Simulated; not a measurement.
Results of a calculation; reference values are marked as such.
Problem. The mean radii <r> (bohr) of the occupied orbitals of an atom or ion are listed with their occupations. Level of theory: Dirac Kohn-Sham, PBE, spin-unpolarised, spherical densities, point nucleus (a radial shooting solver on a logarithmic mesh with Libxc functionals).

| orbital | occ. | <r> |
|---|---|---|
| 1s1/2 | 2 | 0.01196 |
| 2s1/2 | 2 | 0.04919 |
| 2p1/2 | 2 | 0.03933 |
| 2p3/2 | 4 | 0.05062 |
| 3s1/2 | 2 | 0.1258 |
| 3p1/2 | 2 | 0.1173 |
| 3p3/2 | 4 | 0.1356 |
| 3d3/2 | 3.2 | 0.1158 |
| 3d5/2 | 4.8 | 0.1211 |

Name the element and its charge. Open shells, if any, are shared by 2j + 1.

Solution. Z = 100, fermium, charge +74: Fm74+ in [Ar] 3d8. The 1s radius gives Z: for a bare nucleus <r> = (2 gamma + 1)/(2Z) with gamma = sqrt(1 - (Z/c)^2), 0.01184 bohr for Z = 100, and screening makes it slightly larger (0.01196 here). The occupations add up to 26, and the charge is Z minus that.

The run behind this took 0.08 s (wall time) on one thread (processor not recorded).
